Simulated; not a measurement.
Rn V, configuration [Xe] 4f14 5d10 6s1.75 6p2.25 (fractional occupations, a model configuration).

Method: Dirac Kohn-Sham, PBE, spin-unpolarised, spherical densities, finite nucleus; open shells fill j = l - 1/2 first; Fermi nuclear charge, rms radius 5.6915 fm; computed with a radial shooting solver on a logarithmic mesh with Libxc functionals.

Energy parts (eV):
part                       energy
total                  -642414.79
kinetic                 761010.60
electron-nucleus      -1633069.55
Hartree                 241151.33
exchange-correlation    -11507.16

Orbitals (lengths in bohr, moments of r in powers of bohr):
orbital  occ.  eigenvalue (eV)      <r^2>      <r>  small-component weight
1s1/2       2        -98398.91  0.0003154  0.01505                1.09e-01
2s1/2       2        -17937.64   0.004698  0.06253                2.53e-02
2p1/2       2        -17269.66   0.003278  0.05103                2.55e-02
2p3/2       4        -14519.20   0.004452  0.06045                2.21e-02
3s1/2       2        -4431.205    0.03039   0.1626                8.60e-03
3p1/2       2        -4125.913    0.02747   0.1532                8.56e-03
3p3/2       4        -3503.841    0.03371   0.1703                7.57e-03
3d3/2       4        -3004.687    0.02553   0.1475                7.46e-03
3d5/2       6        -2874.432    0.02721   0.1526                7.20e-03
4s1/2       2        -1089.077     0.1436   0.3565                3.03e-03
4p1/2       2        -954.0812     0.1446   0.3563                2.93e-03
4p3/2       4        -797.7111     0.1741   0.3915                2.55e-03
4d3/2       4        -578.3777     0.1776   0.3923                2.34e-03
4d5/2       6        -549.2376     0.1875   0.4033                2.25e-03
4f5/2       6        -262.9626     0.1936   0.4043                1.90e-03
4f7/2       8        -255.9183     0.1990   0.4100                1.86e-03
5s1/2       2        -243.5696     0.6624   0.7694                8.83e-04
5p1/2       2        -194.5733     0.7392   0.8108                7.95e-04
5p3/2       4        -161.8243     0.8985   0.8941                6.71e-04
5d3/2       4         -91.2567      1.253    1.048                4.88e-04
5d5/2       6         -86.7676      1.332    1.081                4.62e-04
5f5/2       0         -24.3725      5.210    2.090                1.27e-04
5f7/2       0         -24.1232      5.362    2.121                1.22e-04
6s1/2    1.75         -61.2861      3.404    1.748                1.97e-04
6p1/2       2         -48.1771      4.278    1.958                1.57e-04
6p3/2    0.25         -42.9218      5.151    2.150                1.33e-04
6d3/2       0         -26.8708      8.903    2.822                8.09e-05
6d5/2       0         -26.2805      9.299    2.885                7.84e-05
7s1/2       0         -25.3507      13.90    3.543                6.18e-05
7p1/2       0         -21.0990      17.39    3.957                5.24e-05

The highest occupied level is 6p3/2 at -42.922 eV. Summed over all electrons, <r^2> = 41.62 bohr^2, which gives a Langevin (diamagnetic) susceptibility term of -33 x 10^-6 cm^3/mol.

The run behind this needed 0.25 s on one thread (processor not recorded).
